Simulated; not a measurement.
All-electron atom: Rn+ in [Hg] 6p5 (the NIST ground configuration).

Method: Dirac Kohn-Sham, PBE, spin-unpolarised, spherical densities, finite nucleus; open shells fill j = l - 1/2 first; Fermi nuclear charge, rms radius 5.6915 fm; computed with a radial shooting solver on a logarithmic mesh with Libxc functionals.

Energy parts (hartree):
total: -23611.5964
kinetic: 27969.6776
electron-nucleus: -60123.6331
Hartree: 8966.3349
exchange-correlation: -423.9758

Orbitals (lengths in bohr, moments of r in powers of bohr; r(90%) holds 90 % of the orbital's charge):
orbital  occ.  eigenvalue (hartree)      <r^2>  r(90%)
1s1/2       2             -3614.820  0.0003154  0.0277
2s1/2       2             -657.9301   0.004698  0.0985
2p1/2       2             -633.3812   0.003278  0.0857
2p3/2       4             -532.3047   0.004452  0.0982
3s1/2       2             -161.5818    0.03039   0.240
3p1/2       2             -150.3622    0.02747   0.231
3p3/2       4             -127.5019    0.03371   0.255
3d3/2       4             -109.1581    0.02553   0.229
3d5/2       6             -104.3715    0.02721   0.236
4s1/2       2             -38.76431     0.1436   0.511
4p1/2       2             -33.80327     0.1446   0.517
4p3/2       4             -28.05745     0.1742   0.567
4d3/2       4             -19.99725     0.1777   0.583
4d5/2       6             -18.92661     0.1875   0.599
4f5/2       6              -8.40653     0.1937   0.635
4f7/2       8              -8.14778     0.1992   0.644
5s1/2       2              -7.70422     0.6632    1.09
5p1/2       2              -5.90493     0.7407    1.16
5p3/2       4              -4.70432     0.9019    1.28
5d3/2       4              -2.12043      1.278    1.56
5d5/2       6              -1.95787      1.364    1.62
6s1/2       2              -1.11666      3.813    2.65
6p1/2       2              -0.68653      5.255    3.15
6p3/2       3              -0.54199      6.761    3.58

The highest occupied level is 6p3/2 at -14.748 eV. For comparison, the ionisation energy in NIST's Atomic Spectra Database is 19.0 eV (theoretical). In exact Kohn-Sham theory the highest level is minus the ionisation energy, but local and semilocal functionals leave it too shallow, through self-interaction and a potential that decays too fast; potentials with the right tail come closer. The density falls to 0.001 e/bohr^3 at r = 4.27 bohr. The electron density at the nucleus is 3.76e+06 e/bohr^3. Summed over all electrons, <r^2> = 64.55 bohr^2, which gives a Langevin (diamagnetic) susceptibility term of -51.1 x 10^-6 cm^3/mol.

Beside tabulated values, note that spin-unpolarised runs miss the spin-polarisation part of the exchange energy of open shells.

The calculation behind this took 0.17 s (wall time) on one thread (processor not recorded).
